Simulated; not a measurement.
Question: Predict a relaxed structure of Cu(en)(CN)2 (C4H8CuN4), charge 0, doublet, at PBE-D4/def2-SVP.

Answer: 
```xyz
17

Cu   -0.721    0.593   -0.978
N     1.264   -0.135   -0.596
C     1.476   -0.390    0.835
C     0.192   -0.981    1.424
N    -0.941   -0.130    1.035
H     1.348   -0.985   -1.172
H     1.917    0.547   -1.002
H     2.339   -1.061    1.043
H     1.699    0.581    1.325
H     0.019   -1.993    1.001
H     0.295   -1.106    2.525
H    -1.022    0.719    1.613
H    -1.855   -0.598    1.088
C    -2.563    1.186   -0.886
N    -3.690    1.464   -0.677
C    -0.136    1.033   -2.771
N     0.379    1.256   -3.808
```
Point group C2 (tolerance 0.1 Å). The metal has 4 neighbours: N 2.15 Å, N 2.15 Å, C 1.94 Å, C 1.94 Å. This is one stationary point.

The relaxation made no stability test and no search for a lower SCF solution. No other spin state of charge 0 was run.

Run time: the PBE-D4/def2-SVP relaxation behind this (17 atoms in its input) took 29 s of wall time on 4 threads of Arm Neoverse V2. Command: `dft run in.yaml --threads 4 --pin off --events-out ev --progress --plain --max-ram 6963MiB`. The host was shared, and the program was a development build.
